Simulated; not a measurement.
These are frozen-core SC-NEVPT2@CASSCF(6e,6o)/cc-pVTZ // PBE0-D3(BJ)/def2-TZVP in values and carry that method's errors.

Input:
```yaml
crystal:
  periodic: [false, false, false]
  atoms:
    - { symbol: C, position_ang: [-1.414242, 0.157585, 0.284364] }
    - { symbol: C, position_ang: [-0.246656, -0.313514, -0.270428] }
    - { symbol: C, position_ang: [0.969206, 0.314578, -0.220135] }
    - { symbol: O, position_ang: [2.143734, -0.129113, -0.654306] }
    - { symbol: H, position_ang: [-1.441527, 1.099298, 0.817561] }
    - { symbol: H, position_ang: [-2.333832, -0.402779, 0.191611] }
    - { symbol: H, position_ang: [-0.258504, -1.267418, -0.801442] }
    - { symbol: H, position_ang: [2.581814, 0.54136, -1.19126] }
basis:
  gaussian: { orbitals: cc-pVTZ }
correlation:
  method: sc_nevpt2
  active_space: { window: { electrons: 6, orbitals: 6 } }
magnetization:
  spin_polarized: false
  initial_magnetization: 2
```

Output:

```
Functional definition: HF
1023 factors; integrals over basis functions are off by at most 8.9e-4 eV
mean field evaluation 1: about -5186.7438 eV, gradient 3.2e1 eV
mean field evaluation 2: about -5186.7494 eV, gradient 3.2e1 eV
mean field evaluation 4: about -5189.9038 eV, gradient 6.0e0 eV
mean field evaluation 8: about -5190.0799 eV, gradient 5.9e-1 eV
mean field evaluation 16: about -5190.1453 eV, gradient 2.8e-1 eV
mean field -5190.14741479 eV, -190.7343994853 hartree, gradient 2.0e-6 eV, S^2 2.000000; 0 other end points of the search recorded, 0 dependent functions left out
reference -5190.14741479 eV, -190.7343994853 hartree; 16, 14 occupied and 160, 162 virtual orbitals, 1023 factors
state -5191.82883418 eV, -190.7961905082 hartree
state -5191.82883418 eV, -190.7961905082 hartree; corrected -5208.58127921 eV, -191.4118315077 hartree
Total energy: -5208.58127921 eV, -191.4118315077 hartree
```
